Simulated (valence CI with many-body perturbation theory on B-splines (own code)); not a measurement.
**Lv XXXVI: calculated level list**

Method: relativistic CI+MBPT: three valence electrons over a frozen Dirac-Fock core [Xe] 4f14 5d10, radial functions for each j: 7 s, 7 p, 7 d, 7 f, 4 g, 2 h, with the one-electron correlation potential Σ1 (screened to all orders), the two-electron term Σ2, the three-electron term Σ3, Breit, model QED; selected single and double excitations, second order for the rest, scaled by the run's own slope (own B-spline code, finite nucleus).

The last digits are not significant, and no measured levels were compared; by estimate large intervals hold to a few tenths of a per cent, small ones and those within an open d or f shell to about a per cent. Excitations out of the core, of the other parity, are not computed and may begin above about 176 eV (a cautious bound); beyond it only levels of the ground parity were kept, without lifetimes. The start configuration was taken from a lighter ion of the sequence.

Levels 46 to 90 of 148, with energies above the lowest level, (5f5/2^3) J=9/2. "Leading %" is the weight of the configuration and term that name the level; weights of strongly mixed levels are sums over their largest components and can fall short. In the jj column 3d3/2^4 stands for four electrons in 3d with j = 3/2. Lifetimes count E1, E2, E3, M1 and M2 decay at the calculated energies, and are blank where another channel may lead or the interval is too uncertain; long ones can be off by a factor of two.

```
No.  Configuration  Term     J  E (cm⁻¹)  Leading %  Second component  Lifetime                 Leading jj
 46            5f3   2D°   3/2    309760         44      38 % 5f3 2P°                       5f7/2^3 (99 %)
 47         5f2.6s    4F   7/2    311430         82    12 % 5f2.6s 2G   1.29 μs     5f5/2 5f7/2 6s (100 %)
 48         5f2.6s    2H   9/2    320250         47    29 % 5f2.6s 4F    664 ns      5f5/2 5f7/2 6s (99 %)
 49         5f2.6s    4F   5/2    320790         57    31 % 5f2.6s 2F    762 ns      5f5/2 5f7/2 6s (97 %)
 50         5f2.6s    2F   7/2    325780         44    38 % 5f2.6s 2G    425 ns      5f5/2 5f7/2 6s (98 %)
 51         5f2.6s    2I  13/2    339610         60    40 % 5f2.6s 4H    912 ns      5f5/2 5f7/2 6s (92 %)
 52         5f2.6s    4P   3/2    342050         62    17 % 5f2.6s 2D    633 ns      5f5/2 5f7/2 6s (97 %)
 53         5f2.6s    4P   5/2    342170         49    36 % 5f2.6s 2F    492 ns     5f5/2 5f7/2 6s (100 %)
 54         5f2.6s    2I  11/2    346990         73    25 % 5f2.6s 2H    640 ns      5f5/2 5f7/2 6s (98 %)
 55            5f3   2F°   5/2    347110         60      28 % 5f3 2D°   28.4 μs             5f7/2^3 (76 %)
 56         5f2.6s    2P   3/2    355600         43    32 % 5f2.6s 4P    188 ns      5f5/2 5f7/2 6s (96 %)
 57            5f3   2F°   7/2    361220         63      20 % 5f3 2G°   16.8 μs             5f7/2^3 (91 %)
 58         5f2.6s    2P   1/2    365310         74    25 % 5f2.6s 4P    178 ns      5f5/2 5f7/2 6s (98 %)
 59         5f2.6s    4H  13/2    406890         60    40 % 5f2.6s 2I    707 ns          5f7/2^2 6s (92 %)
 60         5f2.6s    4F   9/2    409360         53    42 % 5f2.6s 2G    794 ns          5f7/2^2 6s (99 %)
 61         5f2.6s    2H  11/2    420550         60    26 % 5f2.6s 2I    285 ns          5f7/2^2 6s (97 %)
 62         5f2.6s    2F   7/2    421400         55    33 % 5f2.6s 2G    339 ns          5f7/2^2 6s (99 %)
 63         5f2.6s    2D   5/2    437350         51    39 % 5f2.6s 4P    318 ns         5f7/2^2 6s (100 %)
 64         5f2.6s    2P   3/2    446780         48    42 % 5f2.6s 2D    172 ns          5f7/2^2 6s (96 %)
 65         5f.6s2   2F°   5/2    460370         98                     1.19 μs          5f5/2 6s^2 (98 %)
 66         5f2.6s    2S   1/2    494070         72    16 % 5f2.6s 4P    152 ns          5f7/2^2 6s (97 %)
 67         5f.6s2   2F°   7/2    554340         99                      431 ns          5f7/2 6s^2 (99 %)
 68         5f2.6p   4I°   9/2    664110         55   33 % 5f2.6p 2H°   49.6 ps      5f5/2^2 6p1/2 (100 %)
 69         5f2.6p   2G°   7/2    685500         42   33 % 5f2.6p 4H°   44.1 ps       5f5/2^2 6p1/2 (99 %)
 70         5f2.6p   4G°   5/2    686900         48   38 % 5f2.6p 2F°   48.1 ps       5f5/2^2 6p1/2 (98 %)
 71         5f2.6p   2D°   3/2    699050         44   30 % 5f2.6p 4F°   45.4 ps       5f5/2^2 6p1/2 (98 %)
 72         5f2.6p   2P°   1/2    740450         43   40 % 5f2.6p 4D°   47.1 ps       5f5/2^2 6p1/2 (97 %)
 73         5f2.6p   4I°  11/2    764650         51   19 % 5f2.6p 2I°   47.4 ps  5f5/2 5f7/2 6p1/2 (100 %)
 74         5f2.6p   4H°   9/2    765230         28   21 % 5f2.6p 4G°   46.8 ps  5f5/2 5f7/2 6p1/2 (100 %)
 75         5f2.6p   4G°   7/2    769740         36   18 % 5f2.6p 4F°   47.5 ps  5f5/2 5f7/2 6p1/2 (100 %)
 76         5f2.6p   4F°   5/2    774520         37   24 % 5f2.6p 4D°   46.8 ps  5f5/2 5f7/2 6p1/2 (100 %)
 77         5f2.6p   2H°   9/2    781590         32   13 % 5f2.6p 4G°   44.8 ps  5f5/2 5f7/2 6p1/2 (100 %)
 78         5f2.6p   2F°   7/2    787140         36   20 % 5f2.6p 4G°   44.1 ps  5f5/2 5f7/2 6p1/2 (100 %)
 79         5f2.6p   2D°   3/2    795420         26   24 % 5f2.6p 4D°   47.2 ps   5f5/2 5f7/2 6p1/2 (97 %)
 80         5f2.6p   2K°  13/2    798670         48   34 % 5f2.6p 2I°   47.6 ps   5f5/2 5f7/2 6p1/2 (96 %)
 81         5f2.6p   4P°   1/2    804640         48   28 % 5f2.6p 4D°   47.7 ps  5f5/2 5f7/2 6p1/2 (100 %)
 82         5f2.6p   2H°  11/2    806230         47   26 % 5f2.6p 2I°   44.2 ps   5f5/2 5f7/2 6p1/2 (94 %)
 83         5f2.6p   2D°   5/2    806620         28   19 % 5f2.6p 4D°   44.8 ps   5f5/2 5f7/2 6p1/2 (98 %)
 84         5f2.6p   4D°   3/2    822560         38   30 % 5f2.6p 2P°   44.0 ps   5f5/2 5f7/2 6p1/2 (99 %)
 85       5f.6s.6p    4G   5/2    868800         63  13 % 5f.6s.6p 4F   1.17 ns     5f5/2 6s 6p1/2 (100 %)
 86         5f2.6p   4G°  11/2    869710         37   21 % 5f2.6p 2H°   45.3 ps       5f7/2^2 6p1/2 (94 %)
 87         5f2.6p   2F°   7/2    872400         33   32 % 5f2.6p 4D°   45.2 ps      5f7/2^2 6p1/2 (100 %)
 88         5f2.6p   2I°  13/2    878900         38   22 % 5f2.6p 2K°   45.1 ps       5f7/2^2 6p1/2 (96 %)
 89         5f2.6p   2G°   9/2    879450         35   28 % 5f2.6p 2H°   45.3 ps      5f7/2^2 6p1/2 (100 %)
 90       5f.6s.6p    4G   7/2    897740         37  35 % 5f.6s.6p 2G   94.8 ps      5f5/2 6s 6p1/2 (99 %)
```

Time and hardware: the run behind this took 1.8 min (wall time) on one thread of Intel Xeon at 2.3 GHz. The host was shared, so the time is rough.
